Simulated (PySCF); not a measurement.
Compound: CH13NSi4.
Numbering: `[NH2:1][CH2:2][SiH2:3][SiH:4]([SiH3:5])[SiH3:6]` (hydrogens: H7, H8 on N1; H9, H10 on C2; H11, H12 on Si3; H13 on Si4; H14, H15, H16 on Si5; H17, H18, H19 on Si6)

Structure used (PBE0-D3(BJ)/def2-SVP), in Å, numbered top down from 1:
```
atom  x, y, z in Å
N1    -1.4357    0.7336   -1.0019
C2    -2.0334   -0.0964    0.0352
Si3   -1.0234    0.1328    1.6312
Si4    1.1821   -0.0538    0.8691
Si5    1.3574   -2.1383   -0.1887
Si6    1.5945    1.5966   -0.7467
H7    -1.7752    0.4887   -1.9297
H8    -1.6561    1.7169   -0.8582
H9    -1.9142   -1.1567   -0.2474
H10   -3.1197    0.0565    0.1991
H11   -1.2776    1.4905    2.2152
H12   -1.3962   -0.8930    2.6564
H13    2.1777    0.0210    1.9873
H14    2.7404   -2.3803   -0.7052
H15    0.4106   -2.1700   -1.3480
H16    0.9947   -3.2558    0.7395
H17    1.3992    1.0585   -2.1257
H18    0.7386    2.8067   -0.5437
H19    3.0213    2.0510   -0.6406
```

Jobs on this species (19 atoms, 82 electrons) with PySCF (density fitting). Hardware of each: one thread of an Arm Neoverse V2 (shared host). Other jobs ran on the host; a repeat could differ by tens of per cent or more.

```tsv
level and settings	work	basis functions	SCF cycles	wall time
B3LYP/def2-TZVP	spin–spin couplings from 19 perturbed nuclei, spin–dipole term for 5 of them	288	?	?
B3LYP/6-31G*	spin–spin couplings from 19 perturbed nuclei, spin–dipole term for 5 of them	126	12	38 s
PBE0-D3(BJ)/def2-SVP, grid level 1	geometry optimisation from a GFN2-xTB start	165	44	86 s
```

Q: Fill in the missing figures.

A: 
- B3LYP/def2-TZVP; spin–spin couplings from 19 perturbed nuclei, spin–dipole term for 5 of them: 2.6 min, 13 SCF cycles

Q: What do all jobs in the table cost together?

A: About 4.7 min; the longest takes about 56 % of that, and about 4.1 times as long as the shortest.
